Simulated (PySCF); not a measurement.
# ¹⁷O chemical shifts

Theory: geometry: GFN2-xTB, NMR shieldings at PBE0/pcSseg-1/GIAO, in PySCF 2.14.0 with density-fitted response routines (no relativistic terms, one computed conformer, no solvent, equivalent nuclei averaged).

Shieldings were converted by a linear fit to measured shifts: ¹⁷O (scatter 10.7 ppm rms, 12.2 ppm with the 3 outliers that the fit left out vs liquid water, solution or neat liquid). A few per cent of atoms miss by over 2 rms, more outside the fitted compound classes.

Question: Give the ¹⁷O shifts of `C=COC(=O)CC(F)(F)F`, `O=S1(=O)OCOC1=S`, `O=COC1(C(F)(F)F)CC1`.

Answer: 
```tsv
compound	environment	δ (ppm)
[CH2:1]=[CH:2][O:3][C:4](=[O:5])[CH2:6][C:7]([F:8])([F:9])[F:10]	O5: ester carbonyl oxygen	375.5
[CH2:1]=[CH:2][O:3][C:4](=[O:5])[CH2:6][C:7]([F:8])([F:9])[F:10]	O3: ester alkoxy oxygen	201.2
[O:1]=[S:2]1(=[O:3])[O:4][CH2:5][O:6][C:7]1=[S:8]	O6: ether oxygen	200.6
[O:1]=[S:2]1(=[O:3])[O:4][CH2:5][O:6][C:7]1=[S:8]	O1/3: S=O oxygen (×2)	168.5
[O:1]=[S:2]1(=[O:3])[O:4][CH2:5][O:6][C:7]1=[S:8]	O4: oxygen bonded to C, S, in a 5-membered ring	150.9
[O:1]=[CH:2][O:3][C:4]1([C:5]([F:6])([F:7])[F:8])[CH2:9][CH2:10]1	O1: ester carbonyl oxygen	382.5
[O:1]=[CH:2][O:3][C:4]1([C:5]([F:6])([F:7])[F:8])[CH2:9][CH2:10]1	O3: ester alkoxy oxygen	150.7
```

Question: Match the shifts 487.0, 333.5, 6.1, -43.2 ppm to `CO[SiH2]/C=C/C=C\Cl`, `O=C(Cl)[C@H]1C[C@H]([SiH3])C1`, `CCC(=C=O)C(Cl)(Cl)Cl`, `OCCC/P=P/CCP`.

Answer: 487.0: O=C(Cl)[C@H]1C[C@H]([SiH3])C1 (carbonyl oxygen); 333.5: CCC(=C=O)C(Cl)(Cl)Cl (carbonyl oxygen); 6.1: OCCC/P=P/CCP (alcohol oxygen); -43.2: CO[SiH2]/C=C/C=C\Cl (oxygen bonded to C, Si).

Timing: 7 timed runs behind this (PBE0/pcSseg-1 NMR shielding; inputs of 10 to 22 atoms) took 24 s to 1.7 min of wall time each (median 56 s), on one thread of Arm Neoverse N1 or Arm Neoverse V1 (where recorded). Some hosts were shared with other jobs.
